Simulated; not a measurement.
U33+, configuration [Kr] 4d10 4f13 (the NIST ground configuration).

Method: Dirac Kohn-Sham, BLYP, spin-unpolarised, spherical densities, finite nucleus; open shells fill j = l - 1/2 first; Fermi nuclear charge, rms radius 5.8571 fm; computed with a radial shooting solver on a logarithmic mesh with Libxc functionals.

Energy parts (eV):
| part | energy |
|---|---|
| total | -749406.63 |
| kinetic | 918508.04 |
| electron-nucleus | -1871519.55 |
| Hartree | 215578.23 |
| exchange-correlation | -11973.35 |

Orbitals (lengths in bohr, moments of r in powers of bohr; <r^-3> diverges for s and p1/2; r(max) is where P^2 peaks):
orbital,occ.,eigenvalue (eV),<r^4>,r(max),<r^2>,<r^-3>
1s1/2,2,-116709.6,1.963e-07,0.008131,0.0002621,-
2s1/2,2,-22636.95,0.00002659,0.04856,0.003857,-
2p1/2,2,-21893.12,0.00001516,0.03463,0.002654,-
2p3/2,4,-18061.27,0.00002863,0.04355,0.003816,35380
3s1/2,2,-6459.416,0.0009390,0.1369,0.02487,-
3p1/2,2,-6116.402,0.0007938,0.1266,0.02230,-
3p3/2,4,-5229.881,0.001258,0.1443,0.02837,8817
3d3/2,4,-4679.155,0.0007936,0.1109,0.02125,1571
3d5/2,6,-4498.671,0.0009055,0.1156,0.02287,1209
4s1/2,2,-2353.519,0.01808,0.3030,0.1127,-
4p1/2,2,-2197.377,0.01817,0.2985,0.1118,-
4p3/2,4,-1957.903,0.02693,0.3318,0.1368,2425
4d3/2,4,-1706.881,0.02702,0.3184,0.1338,410.7
4d5/2,6,-1661.633,0.02999,0.3278,0.1413,309.0
4f5/2,6,-1333.670,0.02725,0.2754,0.1275,78.80
4f7/2,7,-1321.281,0.02853,0.2794,0.1308,73.99

The highest occupied level is 4f7/2 at -1321.3 eV. Summed over all electrons, <r^2> = 4.519 bohr^2, which gives a Langevin (diamagnetic) susceptibility term of -3.58 x 10^-6 cm^3/mol.

Time and hardware: the run behind this needed 0.11 s of wall time on one thread (processor not recorded).
